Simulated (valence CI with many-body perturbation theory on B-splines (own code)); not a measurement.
# E1 line list for Fl109+

Level of theory: relativistic CI+MBPT: three valence electrons over a frozen Dirac-Fock core [He], radial functions for each j: 11 s, 11 p, 9 d, 7 f, 5 g, 2 h, 1 i, with the one-electron correlation potential Σ1 (screened to all orders), the two-electron term Σ2, the three-electron term Σ3, Breit, model QED; selected single and double excitations, second order for the rest (own B-spline code, finite nucleus).

The last digits are not significant, and no measured levels were compared; by estimate large intervals hold to a few tenths of a per cent, small ones and those within an open d or f shell to about a per cent. The start configuration was taken from a lighter ion of the sequence.

Lines 151 to 200 of 296 in falling wavelength, among levels below 382260 × 10³ cm⁻¹, chosen from the strongest by gf and those to the six lowest levels. Wavelengths and rates use the calculated energies. Electric multipoles are in the length gauge, E1 and E2 with the static RPA response of the core. Weak lines are less certain than strong ones. Lines between different terms over intervals too small for the method are left out, as are lines whose strength nearly cancels. The highest levels of a list are the least certain.

Levels are named by their leading jj configuration (3d3/2^4 stands for four electrons in 3d with j = 3/2), which in mixed levels can hold well under half, so a name can repeat and another be missing. Letters in brackets count levels of one name in rising energy.

```
λ vac (Å)                       Upper                       Lower   A (s⁻¹)  S (a.u.) with core polarisation  S without
   0.9388          (2s 2p3/2^2) J=1/2          (2s^2 2p3/2) J=3/2  1.20e+15                         9.82e-04   9.83e-04
   0.9387     (2s 2p3/2 3s) J=3/2 [b]             (2s^2 3s) J=1/2  1.45e+15                         2.36e-03   2.36e-03
   0.9385          (2s 2p3/2^2) J=3/2          (2s^2 2p3/2) J=3/2  2.35e+15                         3.84e-03   3.84e-03
   0.9384       (2p1/2 2p3/2^2) J=5/2      (2s 2p1/2 2p3/2) J=5/2  1.11e+15                         2.72e-03   2.72e-03
   0.9367       (2p1/2 2p3/2^2) J=3/2  (2s 2p1/2 2p3/2) J=3/2 [a]  1.15e+15                         1.87e-03   1.87e-03
   0.9361       (2p1/2 2p3/2^2) J=5/2  (2s 2p1/2 2p3/2) J=3/2 [a]  3.43e+13                         8.33e-05   8.34e-05
   0.9298             (2p3/2^3) J=3/2          (2s 2p3/2^2) J=5/2  6.19e+14                         9.82e-04   9.82e-04
   0.9275       (2p1/2 2p3/2^2) J=1/2  (2s 2p1/2 2p3/2) J=3/2 [a]  1.22e+13                         9.57e-06   9.58e-06
   0.6270          (2s^2 3p1/2) J=1/2  (2s 2p1/2 2p3/2) J=3/2 [b]  7.75e+13                         1.89e-05   1.89e-05
   0.6231     (2s 2p1/2 3s) J=1/2 [a]  (2s 2p1/2 2p3/2) J=3/2 [b]  1.31e+14                         3.13e-05   3.13e-05
   0.6222         (2s 2p1/2 3s) J=3/2  (2s 2p1/2 2p3/2) J=3/2 [b]  3.90e+14                         1.85e-04   1.85e-04
   0.6218  (2p1/2 2p3/2 3s) J=3/2 [b]       (2p1/2 2p3/2^2) J=1/2  8.23e+14                         3.91e-04   3.91e-04
   0.6213     (2s 2p3/2 3s) J=3/2 [a]          (2s 2p3/2^2) J=1/2  8.36e+14                         3.96e-04   3.96e-04
   0.6210          (2s^2 3p1/2) J=1/2  (2s 2p1/2 2p3/2) J=3/2 [a]  3.06e+13                         7.24e-06   7.24e-06
   0.6204          (2p1/2^2 3s) J=1/2       (2p1/2^2 2p3/2) J=3/2  2.48e+15                         5.85e-04   5.85e-04
   0.6194     (2s 2p1/2 3s) J=1/2 [b]  (2s 2p1/2 2p3/2) J=3/2 [b]  1.48e+15                         3.46e-04   3.46e-04
   0.6186      (2p1/2 2p3/2 3s) J=5/2       (2p1/2 2p3/2^2) J=5/2  1.17e+15                         8.20e-04   8.20e-04
   0.6185  (2p1/2 2p3/2 3s) J=3/2 [a]       (2p1/2 2p3/2^2) J=3/2  1.14e+15                         5.35e-04   5.34e-04
   0.6180  (2p1/2 2p3/2 3s) J=3/2 [b]       (2p1/2 2p3/2^2) J=5/2  1.84e+15                         8.57e-04   8.57e-04
   0.6178      (2p1/2 2p3/2 3s) J=1/2       (2p1/2 2p3/2^2) J=3/2  2.01e+15                         4.68e-04   4.68e-04
   0.6174         (2s 2p3/2 3s) J=1/2          (2s 2p3/2^2) J=3/2  2.11e+15                         4.91e-04   4.91e-04
   0.6173         (2s 2p1/2 3s) J=3/2      (2s 2p1/2 2p3/2) J=5/2  1.91e+15                         8.88e-04   8.87e-04
   0.6171     (2s 2p1/2 3s) J=1/2 [a]  (2s 2p1/2 2p3/2) J=3/2 [a]  2.18e+15                         5.07e-04   5.07e-04
   0.6166         (2s 2p3/2 3s) J=5/2          (2s 2p3/2^2) J=5/2  1.19e+15                         8.28e-04   8.28e-04
   0.6166     (2s 2p3/2 3s) J=3/2 [b]          (2s 2p3/2^2) J=3/2  1.11e+15                         5.15e-04   5.15e-04
   0.6165             (2s^2 3s) J=1/2          (2s^2 2p3/2) J=3/2  2.51e+15                         5.80e-04   5.80e-04
   0.6163         (2s 2p1/2 3s) J=3/2  (2s 2p1/2 2p3/2) J=3/2 [a]  1.67e+14                         7.71e-05   7.71e-05
   0.6147     (2s 2p3/2 3s) J=3/2 [a]          (2s 2p3/2^2) J=5/2  1.91e+15                         8.75e-04   8.75e-04
   0.5197  (2s 2p1/2 3d3/2) J=3/2 [a]  (2s 2p1/2 2p3/2) J=3/2 [b]  6.91e+14                         1.91e-04   1.91e-04
   0.5190      (2s 2p1/2 3d3/2) J=5/2  (2s 2p1/2 2p3/2) J=3/2 [b]  1.46e+14                         6.03e-05   6.03e-05
   0.5186       (2p1/2^2 3d3/2) J=3/2       (2p1/2^2 2p3/2) J=3/2  1.54e+15                         4.25e-04   4.25e-04
   0.5186  (2s 2p1/2 3d3/2) J=3/2 [b]  (2s 2p1/2 2p3/2) J=3/2 [b]  3.28e+14                         9.03e-05   9.03e-05
   0.5184      (2s 2p1/2 3d3/2) J=1/2  (2s 2p1/2 2p3/2) J=3/2 [b]  4.69e+14                         6.45e-05   6.45e-05
   0.5162  (2s 2p1/2 3d3/2) J=3/2 [a]      (2s 2p1/2 2p3/2) J=5/2  2.52e+13                         6.84e-06   6.85e-06
   0.5156      (2s 2p1/2 3d3/2) J=5/2      (2s 2p1/2 2p3/2) J=5/2  1.36e+15                         5.54e-04   5.54e-04
   0.5155  (2s 2p1/2 3d3/2) J=3/2 [a]  (2s 2p1/2 2p3/2) J=3/2 [a]  8.02e+14                         2.17e-04   2.17e-04
   0.5151  (2s 2p1/2 3d3/2) J=3/2 [b]      (2s 2p1/2 2p3/2) J=5/2  3.52e+14                         9.51e-05   9.51e-05
   0.5149      (2s 2p1/2 3d3/2) J=5/2  (2s 2p1/2 2p3/2) J=3/2 [a]  8.14e+13                         3.29e-05   3.29e-05
   0.5148          (2s^2 3d3/2) J=3/2          (2s^2 2p3/2) J=3/2  1.57e+15                         4.23e-04   4.23e-04
   0.5145  (2s 2p1/2 3d3/2) J=3/2 [b]  (2s 2p1/2 2p3/2) J=3/2 [a]  5.98e+14                         1.61e-04   1.61e-04
   0.5143      (2s 2p1/2 3d3/2) J=1/2  (2s 2p1/2 2p3/2) J=3/2 [a]  2.10e+14                         2.82e-05   2.82e-05
   0.5038  (2s 2p1/2 3d5/2) J=5/2 [a]  (2s 2p1/2 2p3/2) J=3/2 [b]  9.15e+14                         3.46e-04   3.46e-04
   0.5028  (2s 2p1/2 3d5/2) J=5/2 [b]  (2s 2p1/2 2p3/2) J=3/2 [b]  7.35e+15                         2.77e-03   2.77e-03
   0.5028      (2s 2p1/2 3d5/2) J=3/2      (2s 2p1/2 2p3/2) J=1/2  7.01e+15                         1.76e-03   1.76e-03
   0.5027       (2p1/2^2 3d5/2) J=5/2       (2p1/2^2 2p3/2) J=3/2  9.25e+15                         3.48e-03   3.48e-03
   0.5026      (2s 2p1/2 3d5/2) J=3/2  (2s 2p1/2 2p3/2) J=3/2 [b]  1.59e+15                         3.98e-04   3.98e-04
   0.5005  (2s 2p1/2 3d5/2) J=5/2 [a]      (2s 2p1/2 2p3/2) J=5/2  1.24e+14                         4.60e-05   4.60e-05
   0.4999      (2s 2p1/2 3d5/2) J=7/2      (2s 2p1/2 2p3/2) J=5/2  9.35e+15                         4.61e-03   4.61e-03
   0.4999  (2s 2p1/2 3d5/2) J=5/2 [a]  (2s 2p1/2 2p3/2) J=3/2 [a]  8.35e+15                         3.09e-03   3.09e-03
   0.4995  (2s 2p1/2 3d5/2) J=5/2 [b]      (2s 2p1/2 2p3/2) J=5/2  1.34e+15                         4.94e-04   4.94e-04
```

Run time: the run behind this needed 1.8 min of wall time on one thread of Arm Neoverse V1. The host was shared with other jobs.
